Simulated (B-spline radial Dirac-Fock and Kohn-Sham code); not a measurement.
**X-ray scattering factor of Bh⁸²⁺**

System: the Bh⁸²⁺ ion in the configuration [Ar] 3d7 (predicted ground configuration).

Level of theory: Dirac-Fock densities; a radial finite-basis atomic code. f₀ is the Fourier transform of the spherical electron density, S the Waller-Hartree incoherent function, and s = sin θ/λ. The electron scattering factor follows from the Mott-Bethe formula f_e = 0.023934 Å⁻¹·(Z − f₀)/s².

| s (Å⁻¹) | f₀ | S | f_e (Å) |
| --- | --- | --- | --- |
| 0 | 25.000 | 0.000 | – |
| 0.03 | 24.998 | 0.001 | 2180.696 |
| 0.04 | 24.997 | 0.003 | 1226.660 |
| 0.05 | 24.996 | 0.004 | 785.078 |
| 0.07 | 24.991 | 0.008 | 400.571 |
| 0.09 | 24.986 | 0.013 | 242.337 |
| 0.11 | 24.978 | 0.020 | 162.240 |
| 0.14 | 24.965 | 0.032 | 100.175 |
| 0.18 | 24.942 | 0.053 | 60.616 |
| 0.23 | 24.906 | 0.086 | 37.142 |
| 0.3 | 24.840 | 0.145 | 21.849 |
| 0.39 | 24.731 | 0.245 | 12.946 |
| 0.5 | 24.560 | 0.399 | 7.892 |
| 0.64 | 24.285 | 0.647 | 4.833 |
| 0.82 | 23.842 | 1.044 | 2.960 |
| 1.06 | 23.107 | 1.692 | 1.787 |
| 1.36 | 21.992 | 2.658 | 1.100 |
| 1.75 | 20.297 | 4.083 | 0.678 |
| 2.25 | 17.903 | 6.023 | 0.421 |
| 2.9 | 14.789 | 8.461 | 0.262 |
| 3.73 | 11.365 | 11.154 | 0.165 |
| 4.8 | 8.316 | 13.869 | 0.103 |
| 6.18 | 6.259 | 16.407 | 0.063 |

f₀ starts at the number of electrons, 25, and has fallen to half at s ≈ 3.45 Å⁻¹. The sum of ⟨r²⟩ over the electrons is 0.2416 bohr². For an ion f_e diverges as s goes to zero, because of the net charge.

Values without a named source are computed, but for edge energies of neutral atoms, which are taken from tables.
